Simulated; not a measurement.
Am LXI, 35 electrons, occupied as [Ar] 3d10 4s2 4p5.

All-electron calculation, scalar-relativistic Kohn-Sham, LDA (Slater exchange, VWN5 correlation), spin-polarised, spherical densities, finite nucleus; open shells are filled with parallel spins first (spin-orbit coupling, left out, can overturn this in heavy ions); Fermi nuclear charge, rms radius 5.9048 fm. Program: a radial shooting solver on a logarithmic mesh with Libxc functionals.

Energy parts (eV):
| part | energy |
|---|---|
| total | -745258.21 |
| kinetic | 901605.60 |
| electron-nucleus | -1764098.09 |
| Hartree | 126514.39 |
| exchange-correlation | -9280.11 |

Orbitals (lengths in bohr, moments of r in powers of bohr; r(90%) holds 90 % of the orbital's charge):
orbital,occ.,eigenvalue (eV),r(90%),<1/r>,<r^4>
1s up,1,-128869.1,0.0242,129.8,1.653e-07
1s down,1,-128867.4,0.0242,129.8,1.653e-07
2s up,1,-27261.56,0.0853,30.68,0.00002213
2s down,1,-27260.53,0.0853,30.68,0.00002212
2p up,3,-23045.39,0.0839,25.19,0.00002071
2p down,3,-23044.04,0.0839,25.19,0.00002071
3s up,1,-9435.999,0.204,11.46,0.0007326
3s down,1,-9434.574,0.204,11.46,0.0007322
3p up,3,-8261.588,0.213,9.933,0.0008696
3p down,3,-8260.009,0.213,9.934,0.0008689
3d up,5,-7327.230,0.199,9.181,0.0006491
3d down,5,-7325.788,0.199,9.182,0.0006485
4s up,1,-4539.487,0.391,5.567,0.01027
4s down,1,-4534.470,0.391,5.568,0.01027
4p up,3,-4102.556,0.413,4.991,0.01270
4p down,2,-4097.524,0.413,4.991,0.01271

The highest occupied level is 4p down at -4097.5 eV. The spin density at the nucleus is -64.79 e/bohr^3 (1s -56.82, 2s 14.35, 3s -1.75, 4s -20.58). Summed over all electrons, <r^2> = 1.057 bohr^2, which gives a Langevin (diamagnetic) susceptibility term of -0.837 x 10^-6 cm^3/mol. The density falls to 0.001 e/bohr^3 at r = 0.76 bohr. The electron density at the nucleus is 8.72e+06 e/bohr^3 (large components only).

Time and hardware: the calculation behind this took 0.15 s of wall time on one thread (processor not recorded).
